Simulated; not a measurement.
Results of a calculation; reference values are marked as such.
Minus the highest occupied eigenvalue as an estimate of the ionisation energy, Md80+ to Md99+. The LB94 potential has the -1/r tail that LDA and GGA lack but no energy functional. Level of theory: non-relativistic Kohn-Sham, LB94 model potential, spin-polarised, spherical densities, point nucleus; open shells are filled with parallel spins first (spin-orbit coupling, left out, can overturn this in heavy ions); relativity is left out, which matters for an element this heavy (a radial shooting solver on a logarithmic mesh with Libxc functionals).

| species | configuration | HOMO | -e(HOMO) (eV) | <r> (bohr) | IE, NIST (eV) | kind |
|---|---|---|---|---|---|---|
| Md80+ | [Ar] 3d3 | 3d up | 10802.5 | 0.118 | 11130 | theory |
| Md81+ | [Ar] 3d2 | 3d up | 10998.9 | 0.117 | 11350 | theory |
| Md82+ | [Ar] 3d1 | 3d up | 11195.9 | 0.117 | 11560 | theory |
| Md83+ | [Ar] | 3p | 11733.4 | 0.136 | 12130 | theory |
| Md84+ | [Ne] 3s2 3p5 | 3p down | 11902.5 | 0.136 | 12310 | theory |
| Md85+ | [Ne] 3s2 3p4 | 3p down | 12071.6 | 0.135 | 12500 | theory |
| Md86+ | [Ne] 3s2 3p3 | 3p up | 12269.1 | 0.135 | 12680 | theory |
| Md87+ | [Ne] 3s2 3p2 | 3p up | 12440.8 | 0.134 | 14560 | theory |
| Md88+ | [Ne] 3s2 3p1 | 3p up | 12612.4 | 0.134 | 14800 | theory |
| Md89+ | [Ne] 3s2 | 3s | 12963.5 | 0.142 | 15200 | theory |
| Md90+ | [Ne] 3s1 | 3s up | 13134.1 | 0.142 | 15400 | theory |
| Md91+ | [Ne] | 2p | 30232 | 0.0517 | 31000 | theory |
| Md92+ | [He] 2s2 2p5 | 2p down | 30673 | 0.0515 | 31500 | theory |
| Md93+ | [He] 2s2 2p4 | 2p down | 31109 | 0.0513 | 32000 | theory |
| Md94+ | [He] 2s2 2p3 | 2p up | 31658 | 0.0511 | 32500 | theory |
| Md95+ | [He] 2s2 2p2 | 2p up | 32108 | 0.0509 | 39500 | theory |
| Md96+ | [He] 2s2 2p1 | 2p up | 32552 | 0.0507 | 40100 | theory |
| Md97+ | [He] 2s2 | 2s | 33183 | 0.0603 | 41000 | theory |
| Md98+ | [He] 2s1 | 2s up | 33588 | 0.0602 | 41548 | theory |
| Md99+ | [He] | 1s | 136842 | 0.0149 | 162066 | theory |

Reference values: NIST Atomic Spectra Database (exp. = measured, semi-emp. = semi-empirical, theory = theoretical value adopted there). Relativity is left out here, which matters for elements this heavy. Open shells are spherical and high-spin; term and fine-structure splittings are not resolved. For the highly charged ions the gap to NIST does not measure LB94 alone. Relativity, which these runs lack, binds the s electron of Md99+ more strongly by about 26000 eV (Dirac minus Schroedinger energy of a one-electron ion with the same level; inner penetration adds to it), while NIST minus -e(HOMO) is 25224 eV. Steps in the NIST column where removal passes from j = l + 1/2 to j = l - 1/2 have no counterpart in these runs.

Run times: 20 timed runs behind this took 0.04 to 0.11 s of wall time each (median 0.09 s), on one thread (processor not recorded).
